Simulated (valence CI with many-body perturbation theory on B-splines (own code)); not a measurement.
Forbidden lines of Fr80+

Level of theory: configuration interaction combined with many-body perturbation theory (CI+MBPT): five valence electrons over a frozen Dirac-Fock core [He], a basis of 9 s, 9 p, 8 d, 6 f, 3 g, 1 h functions for each j, with the one-electron correlation potential Σ1 (screened to all orders), the two-electron term Σ2, the three-electron term Σ3, Breit, model QED; selected single and double excitations, second order for the rest (own B-spline code, finite nucleus).

No measured spectrum was set against this ion. As an estimate, large intervals hold to a few tenths of a per cent, small ones and those within an open d or f shell to about a per cent. Among the levels kept, up to 1200 cm⁻¹ of a level comes from second order outside the variational space, and about a tenth of that is noise between levels of different J, which matters for small intervals.

Lines 1 to 50 of 66 in falling wavelength, among levels below 136860 × 10³ cm⁻¹, chosen from the decays that carry over 1 % of a level's rate. Wavelengths and rates use the calculated energies. Electric multipoles are in the length gauge, E1 and E2 with the static RPA response of the core. Weak lines are less certain than strong ones. Lines between different terms over intervals too small for the method are left out, as are lines whose strength nearly cancels. The highest levels of a list are the least certain.

Levels are named by their leading jj configuration (3d3/2^4 stands for four electrons in 3d with j = 3/2), which in mixed levels can hold well under half, so a name can repeat and another be missing. Letters in brackets count levels of one name in rising energy.

```csv
λ vac (nm),Upper,Lower,Type,A (s⁻¹),Branch %
0.4137,(2s^2 2p1/2 2p3/2^2) J=3/2,(2s^2 2p1/2^2 2p3/2) J=3/2,M1,2.39e+11,99.6
0.4124,(2s^2 2p3/2^3) J=3/2,(2s^2 2p1/2 2p3/2^2) J=1/2,M1,5.96e+10,7.9
0.4120,(2s^2 2p1/2 2p3/2 3p3/2) J=5/2 [a],(2s^2 2p1/2^2 3p3/2) J=3/2,M1,1.53e+11,1.2
0.4107,(2s^2 2p1/2 2p3/2^2) J=5/2,(2s^2 2p1/2^2 2p3/2) J=3/2,M1,3.94e+10,92.9
0.4107,(2s^2 2p1/2 2p3/2^2) J=5/2,(2s^2 2p1/2^2 2p3/2) J=3/2,E2,3.00e+09,7.1
0.4106,(2s^2 2p1/2 2p3/2 3p1/2) J=1/2,(2s^2 2p1/2^2 3p1/2) J=1/2,M1,1.62e+11,3.3
0.4098,(2s^2 2p1/2 2p3/2 3p1/2) J=3/2 [a],(2s^2 2p1/2^2 3p1/2) J=1/2,M1,1.18e+11,2.0
0.4030,(2s^2 2p3/2^3) J=3/2,(2s^2 2p1/2 2p3/2^2) J=5/2,M1,6.36e+10,8.4
0.4013,(2s^2 2p1/2 2p3/2^2) J=1/2,(2s^2 2p1/2^2 2p3/2) J=3/2,M1,1.26e+11,98.1
0.4013,(2s^2 2p1/2 2p3/2^2) J=1/2,(2s^2 2p1/2^2 2p3/2) J=3/2,E2,2.41e+09,1.9
0.4001,(2s^2 2p3/2^3) J=3/2,(2s^2 2p1/2 2p3/2^2) J=3/2,M1,2.52e+11,33.5
0.1016,(2s^2 2p1/2 2p3/2 3p1/2) J=1/2,(2s^2 2p1/2 2p3/2^2) J=1/2,M1,1.03e+11,2.1
0.1016,(2s^2 2p1/2 2p3/2 3p1/2) J=3/2 [a],(2s^2 2p1/2 2p3/2^2) J=1/2,E2,6.95e+11,11.9
0.1015,(2s^2 2p1/2 2p3/2 3p1/2) J=5/2,(2s^2 2p1/2 2p3/2^2) J=1/2,E2,1.43e+12,19.6
0.1010,(2s^2 2p1/2^2 3p1/2) J=1/2,(2s^2 2p1/2^2 2p3/2) J=3/2,E2,7.34e+12,94.5
0.1010,(2s^2 2p1/2^2 3p1/2) J=1/2,(2s^2 2p1/2^2 2p3/2) J=3/2,M1,3.13e+11,4.0
0.1010,(2s^2 2p1/2 2p3/2 3p1/2) J=1/2,(2s^2 2p1/2 2p3/2^2) J=5/2,E2,1.50e+12,30.7
0.1010,(2s^2 2p1/2 2p3/2 3p1/2) J=3/2 [a],(2s^2 2p1/2 2p3/2^2) J=5/2,M1,1.92e+11,3.3
0.1010,(2s^2 2p1/2 2p3/2 3p1/2) J=3/2 [a],(2s^2 2p1/2 2p3/2^2) J=5/2,E2,8.38e+10,1.4
0.1010,(2s^2 2p1/2 2p3/2 3p1/2) J=3/2 [b],(2s^2 2p1/2 2p3/2^2) J=1/2,E2,7.25e+11,6.8
0.1009,(2s^2 2p1/2 2p3/2 3p1/2) J=5/2,(2s^2 2p1/2 2p3/2^2) J=5/2,E2,4.14e+12,57.0
0.1009,(2s^2 2p1/2 2p3/2 3p1/2) J=5/2,(2s^2 2p1/2 2p3/2^2) J=5/2,M1,1.49e+11,2.1
0.1009,(2s^2 2p1/2 2p3/2 3p1/2) J=1/2,(2s^2 2p1/2 2p3/2^2) J=3/2,E2,2.25e+12,46.2
0.1009,(2s^2 2p1/2 2p3/2 3p1/2) J=1/2,(2s^2 2p1/2 2p3/2^2) J=3/2,M1,2.67e+11,5.5
0.1008,(2s^2 2p1/2 2p3/2 3p1/2) J=3/2 [a],(2s^2 2p1/2 2p3/2^2) J=3/2,E2,4.37e+12,75.1
0.1007,(2s^2 2p1/2 2p3/2 3p1/2) J=5/2,(2s^2 2p1/2 2p3/2^2) J=3/2,E2,1.04e+12,14.2
0.1004,(2s^2 2p1/2 2p3/2 3p1/2) J=3/2 [b],(2s^2 2p1/2 2p3/2^2) J=5/2,E2,4.07e+12,38.2
0.1002,(2s^2 2p1/2 2p3/2 3p1/2) J=3/2 [b],(2s^2 2p1/2 2p3/2^2) J=3/2,E2,3.86e+11,3.6
0.1002,(2s^2 2p1/2 2p3/2 3p1/2) J=3/2 [b],(2s^2 2p1/2 2p3/2^2) J=3/2,M1,1.44e+11,1.3
0.09440,(2s^2 2p1/2 2p3/2 3p3/2) J=3/2 [b],(2s^2 2p1/2 2p3/2^2) J=1/2,E2,1.42e+12,12.5
0.09437,(2s 2p1/2^2 2p3/2 3p3/2) J=7/2,(2s 2p1/2^2 2p3/2^2) J=5/2,E2,2.44e+12,1.5
0.09434,(2s^2 2p1/2 2p3/2 3p3/2) J=5/2 [b],(2s^2 2p1/2 2p3/2^2) J=1/2,E2,1.50e+12,10.6
0.09429,(2s 2p1/2^2 2p3/2 3p3/2) J=1/2 [b],(2s 2p1/2^2 2p3/2^2) J=3/2,E2,4.58e+12,4.1
0.09421,(2s^2 2p1/2 2p3/2 3p3/2) J=5/2 [a],(2s^2 2p1/2 2p3/2^2) J=5/2,E2,5.92e+11,4.7
0.09417,(2s^2 2p1/2 2p3/2 3p3/2) J=1/2 [a],(2s^2 2p1/2 2p3/2^2) J=5/2,E2,7.07e+11,4.8
0.09414,(2s^2 2p1/2^2 3p3/2) J=3/2,(2s^2 2p1/2^2 2p3/2) J=3/2,E2,3.75e+12,31.2
0.09414,(2s^2 2p1/2 2p3/2 3p3/2) J=3/2 [a],(2s^2 2p1/2 2p3/2^2) J=5/2,E2,1.94e+12,13.2
0.09410,(2s^2 2p1/2 2p3/2 3p3/2) J=7/2,(2s^2 2p1/2 2p3/2^2) J=5/2,E2,2.68e+12,18.5
0.09405,(2s^2 2p1/2 2p3/2 3p3/2) J=5/2 [a],(2s^2 2p1/2 2p3/2^2) J=3/2,E2,2.36e+12,18.5
0.09402,(2s^2 2p1/2 2p3/2 3p3/2) J=1/2 [a],(2s^2 2p1/2 2p3/2^2) J=3/2,E2,2.37e+12,16.2
0.09398,(2s^2 2p1/2 2p3/2 3p3/2) J=3/2 [a],(2s^2 2p1/2 2p3/2^2) J=3/2,E2,8.63e+11,5.9
0.09394,(2s^2 2p1/2 2p3/2 3p3/2) J=7/2,(2s^2 2p1/2 2p3/2^2) J=3/2,E2,3.03e+11,2.1
0.09390,(2s^2 2p1/2 2p3/2 3p3/2) J=3/2 [b],(2s^2 2p1/2 2p3/2^2) J=5/2,E2,1.49e+11,1.3
0.09362,(2s^2 2p1/2 2p3/2 3p3/2) J=1/2 [b],(2s^2 2p1/2 2p3/2^2) J=5/2,E2,5.07e+12,25.3
0.09347,(2s^2 2p1/2 2p3/2 3p3/2) J=1/2 [b],(2s^2 2p1/2 2p3/2^2) J=3/2,E2,2.49e+12,12.4
0.09333,(2s 2p1/2^2 2p3/2 3p3/2) J=1/2 [b],(2s 2p1/2^2 2p3/2^2) J=5/2,E2,1.36e+12,1.2
0.09209,(2s 2p1/2^2 2p3/2 3d5/2) J=9/2,(2s 2p1/2^2 2p3/2^2) J=5/2,M2,2.84e+11,50.5
0.09209,(2s 2p1/2^2 2p3/2 3d5/2) J=9/2,(2s 2p1/2^2 2p3/2^2) J=5/2,E3,1.83e+10,3.2
0.09175,(2s^2 2p1/2 2p3/2 3d5/2) J=9/2,(2s^2 2p1/2 2p3/2^2) J=5/2,M2,2.84e+11,47.5
0.09175,(2s^2 2p1/2 2p3/2 3d5/2) J=9/2,(2s^2 2p1/2 2p3/2^2) J=5/2,E3,1.87e+10,3.1
```

The calculation behind this took 5 min of wall time on one thread of Arm Neoverse N1. The host was shared with other jobs, which can slow a run.
